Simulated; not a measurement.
Molecule: C3H11NOSi (charge 0, singlet). SMILES: CCCO[SiH2]N
Geometry from a B3LYP-D3(BJ)/def2-TZVP optimisation:
```
C
H 1 1.0979
H 1 1.0979 2 107.30
O 1 1.4215 2 110.03 3 119.69
C 1 1.5175 2 109.88 3 -119.43
H 5 1.0930 1 108.45 2 -63.32
H 5 1.0930 6 106.70 1 116.64
C 5 1.5258 6 110.41 7 120.01
H 8 1.0907 5 111.11 6 -58.88
H 8 1.0927 9 107.63 5 -122.12
H 8 1.0927 9 107.63 10 -115.76
Si 4 1.6499 1 123.46 2 -59.01
N 12 1.7063 4 112.50 1 180.00
H 13 1.0076 12 120.85 4 73.98
H 13 1.0076 14 111.21 12 150.76
H 12 1.4828 4 108.67 1 60.32
H 12 1.4828 16 110.78 4 119.32
```

Property: atomisation energy (electronic, to ground-state atoms), in kcal/mol. Cores are frozen in the correlated levels unless marked. UHF or UKS for open shells. No spin-orbit coupling. Non-relativistic. The coupled-cluster limit lacks core correlation, which all-electron functionals hold. Basis-set limits of correlation are two-point, X^-3; Hartree-Fock from the larger set.

```json
[
 {"level": "SVWN5/def2-TZVPD", "program": "unnamed code", "atomisation energy (kcal/mol)": "1738.1"},
 {"level": "PBE/def2-TZVPD", "program": "unnamed code", "atomisation energy (kcal/mol)": "1544.8"},
 {"level": "LC-wPBE-D3(BJ)/def2-TZVPD", "program": "unnamed code + dftd3", "atomisation energy (kcal/mol)": "1533.8"},
 {"level": "B2PLYP-D3(BJ)/def2-TZVPD", "program": "unnamed code + dftd3", "atomisation energy (kcal/mol)": "1519.4"},
 {"level": "RPA@PBE/cc-pV(T+d)Z", "program": "unnamed code", "atomisation energy (kcal/mol)": "[?]"},
 {"level": "CCSD/cc-pV(D+d)Z", "program": "unnamed code", "atomisation energy (kcal/mol)": "[?]"},
 {"level": "CCSD(T)/CBS(cc-pV(T+d)Z,cc-pV(Q+d)Z)", "program": "unnamed code", "atomisation energy (kcal/mol)": "[?]"}
]
```

Complete the blanks.


- RPA@PBE/cc-pV(T+d)Z, atomisation energy (kcal/mol): 1441.5
- CCSD/cc-pV(D+d)Z, atomisation energy (kcal/mol): 1397.7
- CCSD(T)/CBS(cc-pV(T+d)Z,cc-pV(Q+d)Z), atomisation energy (kcal/mol): 1535.3
